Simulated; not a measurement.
Reactions of `OBN[SiH2]O`.

Program: an electronic-structure code. Geometries: PBE0-D4/def2-TZVP. ΔE: electronic, gas phase. CCSD(T)/CBS is the MP2 limit (def2-TZVPP, def2-QZVPP) plus CCSD(T) − MP2 in def2-TZVPP, frozen cores. This one scheme is used for every species. For Ga, Se outer-core shells are correlated without core-valence functions, which leaves a few kJ/mol of doubt a bond. Scalar relativity is left out up to krypton. Each species was taken in one conformer, which may not be the lowest.

Order these by ΔE at CCSD(T)/CBS, lowest first. (Estimate.)
A. `OBN[SiH2]O` + `N[SiH2][AlH2]` → `O[SiH2]N[SiH2][AlH2]` + `NBO`
B. `OBN[SiH2]O` + `CN(C)C` → `CN(C)[SiH2]O` + `CNBO`
C. `OBN[SiH2]O` + `[CH3][Ga]1[CH2][S]1` → `O[SiH2][Ga]1[CH2][S]1` + `CNBO`
D. `OBN[SiH2]O` + `C[SeH]` → `C[Se][SiH2]O` + `NBO`
E. `OBN[SiH2]O` + `OBF` → `O[SiH2]OBF` + `NBO`
F. `OBN[SiH2]O` + `CC(C)C#N` → `CC(C)BO` + `N#CN[SiH2]O`
G. `OBN[SiH2]O` + `N#C[CH2][AlH2]` → `OB[CH2][AlH2]` + `N#CN[SiH2]O`

E (-12.1 kcal/mol), A (-5.0 kcal/mol), D (-2.4 kcal/mol), B (+2.2 kcal/mol), C (+25.7 kcal/mol), G (+28.0 kcal/mol), F (+36.4 kcal/mol).

Largest T1 diagnostic: 0.015, for `O[SiH2][Ga]1[CH2][S]1`.

Wall times of runs on species here (5 to 14 atoms): PBE0-D4/def2-TZVPP single point (18 runs), 1.1 to 6 s each; PBE0-D4/def2-TZVP vibrational analysis (16 runs), 33 s to 4.1 min each. They ran on 2 to 4 threads of various AMD EPYC, Arm Neoverse and Intel Xeon processors (where recorded). Some hosts were shared, so the times are rough. The program was a development build.
